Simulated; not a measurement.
All-electron atom: Xe II in [Kr] 4d10 5s1.5 5p5.5 (fractional occupations, a model configuration).

Method: Dirac Kohn-Sham, PBE, spin-unpolarised, spherical densities, point nucleus; open shells fill j = l - 1/2 first; computed with a radial shooting solver on a logarithmic mesh with Libxc functionals.

Energy parts (Ry):
| part | energy |
|---|---|
| total | -14899.19047 |
| kinetic | 15829.70594 |
| electron-nucleus | -36189.21011 |
| Hartree | 5834.04939 |
| exchange-correlation | -373.73568 |

Orbitals (lengths in bohr, moments of r in powers of bohr; r(90%) holds 90 % of the orbital's charge):
| orbital | occ. | eigenvalue (Ry) | <r> | r(90%) | small-component weight |
|---|---|---|---|---|---|
| 1s1/2 | 2 | -2525.271 | 0.02665 | 0.0480 | 3.96e-02 |
| 2s1/2 | 2 | -393.5342 | 0.1142 | 0.177 | 8.50e-03 |
| 2p1/2 | 2 | -369.7593 | 0.09621 | 0.158 | 8.53e-03 |
| 2p3/2 | 4 | -345.8989 | 0.1020 | 0.166 | 8.08e-03 |
| 3s1/2 | 2 | -81.12479 | 0.3061 | 0.450 | 2.54e-03 |
| 3p1/2 | 2 | -71.24708 | 0.2962 | 0.445 | 2.48e-03 |
| 3p3/2 | 4 | -66.71504 | 0.3078 | 0.462 | 2.36e-03 |
| 3d3/2 | 4 | -49.34263 | 0.2787 | 0.438 | 2.24e-03 |
| 3d5/2 | 6 | -48.38491 | 0.2824 | 0.443 | 2.20e-03 |
| 4s1/2 | 2 | -15.28357 | 0.7166 | 1.03 | 7.38e-04 |
| 4p1/2 | 2 | -11.78689 | 0.7457 | 1.09 | 6.75e-04 |
| 4p3/2 | 4 | -10.88287 | 0.7734 | 1.13 | 6.36e-04 |
| 4d3/2 | 4 | -5.22797 | 0.8692 | 1.32 | 4.95e-04 |
| 4d5/2 | 6 | -5.08174 | 0.8800 | 1.34 | 4.85e-04 |
| 5s1/2 | 1.5 | -2.15952 | 1.821 | 2.64 | 1.38e-04 |
| 5p1/2 | 2 | -1.34005 | 2.116 | 3.12 | 1.01e-04 |
| 5p3/2 | 3.5 | -1.23729 | 2.209 | 3.26 | 9.33e-05 |
| 5d3/2 | 0 | -0.31959 | 3.850 | 6.02 | 3.02e-05 |
| 5d5/2 | 0 | -0.31388 | 3.905 | 6.10 | 2.94e-05 |

The highest occupied level is 5p3/2 at -16.834 eV. The density falls to 0.001 e/bohr^3 at r = 4.13 bohr.

Time and hardware: the calculation behind this took 0.16 s of wall time on one thread (processor not recorded).
